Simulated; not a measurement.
The dubnium ion Db3+, 102 electrons, occupied as [Rn] 5f14 7s2 (not the ground configuration). All-electron calculation, scalar-relativistic Kohn-Sham, PBE, spin-unpolarised, spherical densities, finite nucleus; Fermi nuclear charge, rms radius 5.96 fm (estimated from 0.836 A^(1/3) + 0.57 fm). Program: a radial shooting solver on a logarithmic mesh with Libxc functionals.

Normalised radial functions P(r) = r R(r), r in bohr:

```
   r/bohr * 5s, o 5d (the largest magnitude, 1.71, reaches the edge; | marks zero, & curves that meet)
 0.001041                             o   *
 0.001411                             o   *
 0.001928                             o    *
 0.002613                             o     *
  0.00357                             o     *
 0.004877                             o    *
  0.00661                             o   *
  0.00903                             o  *
  0.01224                             *o
  0.01672                         *   |o
  0.02284                      *      | o
  0.03096                     *       |   o
  0.04229                         *   |     o
  0.05731                             |  *     o
   0.0783                             |        o *
    0.107                             |    o   *
    0.145                        * o  |
   0.1981             *   o           |
   0.2684                  o  *       |
   0.3667                             |  o            *
    0.501                             |                  o       *
    0.679                             |                 *   o
   0.9276                             |     *       o
    1.257                             |*   o
    1.717                             *o
    2.346                             &
     3.18                             &
    4.344                             &
    5.887                             &
    8.043                             &
```

5s: eigenvalue -582.21 eV, 4 radial nodes at r = 0.0118, 0.0508, 0.133, 0.299 bohr, <r> = 0.516 bohr, 90 % of the charge inside 0.725 bohr. 5d: eigenvalue -212.77 eV, 2 radial nodes at r = 0.131, 0.346 bohr, <r> = 0.675 bohr, 90 % of the charge inside 0.977 bohr.

The run behind this needed 0.24 s on one thread (processor not recorded).
